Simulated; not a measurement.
Total energies of [OsCp(CO)2(PF3)]+ (C₇H₅F₃O₂OsP⁺) from the program at PBE0-D4/def2-SVP, gas phase (1 Eh = 27.2114 eV = 2625.5 kJ/mol). The reference geometry is relaxed at PBE-D4/def2-SVP.

```xyz
19

Os    0.381   -0.303    0.085
C    -0.713    1.651   -0.417
C     0.308    1.945    0.542
C     0.023    1.217    1.753
C    -1.208    0.491    1.541
C    -1.659    0.747    0.209
H    -0.790    2.069   -1.429
H     1.168    2.609    0.380
H     0.598    1.260    2.686
H    -1.712   -0.149    2.278
H    -2.581    0.358   -0.244
C     0.598   -1.958    1.035
O     0.689   -2.919    1.665
C     2.259   -0.270   -0.317
O     3.387   -0.181   -0.534
P    -0.061   -1.394   -1.839
F    -1.365   -2.297   -1.868
F     1.012   -2.401   -2.422
F    -0.336   -0.475   -3.104
```

```tsv
state	geometry	energy (Eh)
charge 1 singlet	reference	-1150.22483
charge 2 doublet	reference	-1149.70837
charge 0 doublet	reference	-1150.38104
charge 1 triplet	relaxed at PBE-D4/def2-SVP	-1150.11353
```

In the def2 sets Os takes a core potential; there is no spin–orbit coupling.

Task: Work out the vertical ionisation energy to the doublet.

Result: E(charge 2 doublet) − E(charge 1 singlet) = -1149.70837 − (-1150.22483) = 0.51646 Eh = 14.05 eV. For comparison, −ε of the highest occupied level is 12.41 eV at this level, 1.64 eV less.

Task: Work out the vertical electron affinity, to the doublet.

Result: E(charge 1 singlet) − E(charge 0 doublet) = -1150.22483 − (-1150.38104) = 0.15621 Eh = 4.25 eV.

Task: Give the fundamental gap IE − EA, the Mulliken electronegativity (IE + EA)/2 and the hardness (IE − EA)/2.

Result: From the values in Eh: IE − EA = 0.51646 − 0.15621 = 0.36025 Eh = 9.80 eV; (IE + EA)/2 = 9.15 eV; (IE − EA)/2 = 4.90 eV. The HOMO–LUMO gap of the same run is 6.66 eV, 3.14 eV smaller than the fundamental gap.

Task: Which of the charge 1 states is lowest, and how far above it are the others?

Result: The singlet. triplet: -1150.11353 − (-1150.22483) = 0.11130 Eh = 292.2 kJ/mol. A quintet, which d6 allows, wasn't run and may lie lower.

Timing: 4 timed runs behind this (PBE0-D4/def2-SVP single point; inputs of 19 atoms) took 15 to 49 s of wall time each, on 6 threads of Intel Xeon at 2.5 GHz. Launch command: `dft run in.yaml --threads 6 --pin off --events-out ev --progress --plain --max-ram 7833MiB`. The hosts were shared with other jobs. The program was a development build.
